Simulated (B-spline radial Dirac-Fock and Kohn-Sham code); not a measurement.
Width and fluorescence yield of the N5 (4d5/2) hole, Pa to No

Model: a relativistic independent-particle model: LDA orbitals of the hole state, radiative multipoles to third order, Auger rates from the Coulomb interaction with a continuum orbital, Dirac-Fock energies. Program: a radial finite-basis atomic code. Free neutral atoms. Recommended widths: Campbell and Papp (2001); yields: xraylib tables.

```
  Z  element  Γ (eV)  recommended Γ         ω  Coster-Kronig yield
 91       Pa    6.65           4.20  0.000441                0.894
 92        U    6.71           4.25  0.000466                0.891
 93       Np    6.03              –  0.000553                0.873
 94       Pu    6.09              –  0.000592                0.869
 95       Am    6.22              –  0.000624                0.866
 96       Cm    6.41              –  0.000649                0.864
 97       Bk       ?              ?         ?                    ?
 98       Cf    6.60              –  0.000747                0.857
 99       Es    6.73              –  0.000797                0.853
100       Fm    6.86              –  0.000854                0.850
101       Md    6.99              –  0.000914                0.847
102       No    7.06              –  0.000990                0.842
```

Task: What does the model give for Bk?

Result: Γ = 6.47 eV, ω = 0.000701, Coster-Kronig yield 0.860.

Values without a named source are computed, but for edge energies of neutral atoms, which are taken from tables.
